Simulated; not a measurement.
Q: The einsteinium ion Es62+, configuration [Kr] 4d1. Method: scalar-relativistic Kohn-Sham, PBEsol, spin-polarised, spherical densities, finite nucleus; open shells are filled with parallel spins first (spin-orbit coupling, left out, can overturn this in heavy ions); Fermi nuclear charge, rms radius 5.85 fm (estimated from 0.836 A^(1/3) + 0.57 fm); computed with a radial shooting solver on a logarithmic mesh with Libxc functionals. Some entries of the table are withheld. Estimate them.

orbital,occ.,eigenvalue (eV),<r^2> (bohr^2),<r> (bohr)
1s up,1,-142664.4,0.0002115,0.01220
1s down,1,-142664.3,0.0002115,0.01220
2s up,1,-30447.81,0.003120,0.05112
2s down,1,-30446.05,0.003120,0.05111
2p up,3,-25309.22,0.002909,0.04867
2p down,3,-25307.66,0.002908,0.04867
3s up,1,-10471.61,0.01955,0.1306
3s down,1,-10470.57,0.01954,0.1306
3p up,3,-9053.233,0.02138,0.1358
3p down,3,-9052.062,0.02137,0.1357
3d up,5,-7998.127,0.01770,0.1234
3d down,5,-7996.512,0.01770,0.1234
4s up,1,-4980.235,0.07671,0.2610
4s down,1,-4975.369,0.07672,0.2610
4p up,3,-4457.991,0.08622,0.2758
4p down,3,-4453.189,0.08625,0.2759
4d up,1,(1),0.08537,0.2731
4d down,0,(2),0.08540,0.2732
5s up,0,-2893.986,0.2188,0.4422
5s down,0,-2891.636,0.2190,0.4424
5p up,0,-2652.803,0.2448,(3)
5p down,0,-2650.663,0.2450,(4)

A: 
(1) 4d up eigenvalue (eV): -4037.898
(2) 4d down eigenvalue (eV): -4033.085
(3) 5p up <r> (bohr): 0.4668
(4) 5p down <r> (bohr): 0.4670

The run behind this took 0.19 s of wall time on one thread (processor not recorded).
